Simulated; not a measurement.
Reaction (formal hydrolysis of the In–C bond): `C[CH2][In]([NH2])[SH]` + H₂O → `[NH2][In]([OH])[SH]` + `CC`

Gas-phase electronic energies from the program, PBE0-D4/def2-TZVP geometries. CCSD(T)/CBS adds triple-zeta CCSD(T) − MP2 to the extrapolated MP2 energy (def2 sets, frozen cores). This one scheme is used for every species. Functionals use def2-TZVPP. B3LYP here is the variant with VWN-RPA as its local correlation; programs differ in this. def2 core potentials past Kr. For In outer-core shells are correlated without core-valence functions, which leaves a few kJ/mol of doubt a bond. Each species was taken in one conformer, which may not be the lowest.

| level | ΔE (kJ/mol) | difference from CCSD(T)/CBS |
| --- | --- | --- |
| PBE-D4 | -48.5 | -2.3 |
| r2SCAN-D4 | -54.5 | -8.3 |
| PBE0-D4 | -45.7 | 0.5 |
| B3LYP-D4 | -52.6 | -6.4 |
| ωB97X-V | -54.1 | -7.9 |
| ωB97M-V | -49.7 | -3.5 |
| B2PLYP | -57.3 | -11.1 |
| PBE | -53.4 | -7.2 |
| r2SCAN | -56.1 | -9.9 |
| PBE0 | -50.3 | -4.1 |
| B3LYP | -60.4 | -14.2 |
| HF/def2-TZVPP | -66.6 | -20.4 |
| MP2/def2-TZVPP | -43.5 | 2.7 |
| SCS-MP2/def2-TZVPP | -50.4 | -4.2 |
| CCSD/def2-TZVPP | -47.8 | -1.6 |
| CCSD(T)/def2-TZVPP | -46.6 | -0.4 |
| HF/def2-QZVPP | -66.8 | -20.6 |
| MP2/def2-QZVPP | -43.3 | 2.9 |
| SCS-MP2/def2-QZVPP | -50.3 | -4.1 |
| HF/CBS(def2) | -66.8 | -20.6 |
| MP2/CBS(def2) | -43.1 | 3.1 |
| CCSD/CBS(def2) | -47.4 | -1.2 |
| CCSD(T)/CBS | -46.2 | 0 |

Largest T1 diagnostic among the species: 0.015.

In def2-TZVPP, CCSD(T) changes the Hartree–Fock value by +20.0 kJ/mol (the triples alone add +1.2 kJ/mol) and MP2 changes it by +23.1 kJ/mol. From PBE to PBE0 (25 % exact exchange), in def2-TZVPP and without D4, ΔE moves by +3.2 kJ/mol. The D4 term adds +7.8 kJ/mol with B3LYP and +4.6 kJ/mol with PBE0; it sums over pairs of atoms, weighted by their polarisabilities, and B3LYP, whose exchange is more repulsive, gets the larger term.

CCSD(T)/CBS has its own doubt, a few kJ/mol and more with outer-core shells, so smaller differences from it don't rank the levels.

Wall-clock times of runs on species here (3 to 13 atoms): PBE-D4/def2-TZVPP single point (4 runs), 0.25 to 4.4 s each on 2 to 4 threads, plus one NVIDIA H100 GPU for one of the runs; r2SCAN-D4/def2-TZVPP single point (4 runs), 0.45 to 6 s each on 2 to 4 threads, plus one NVIDIA H100 GPU for one of the runs; CCSD(T)/def2-TZVPP single point (4 runs), 0.3 to 72 s each on 2 to 4 threads, plus one NVIDIA H100 GPU for one of the runs; CCSD(T)/def2-QZVPP single point (2 runs), 1.4 s to 4.8 min each on 2 threads. They ran on AMD EPYC 7B13 or AMD EPYC 7R13 (where recorded). Some hosts and some GPUs were shared with other jobs. The program was a development build.
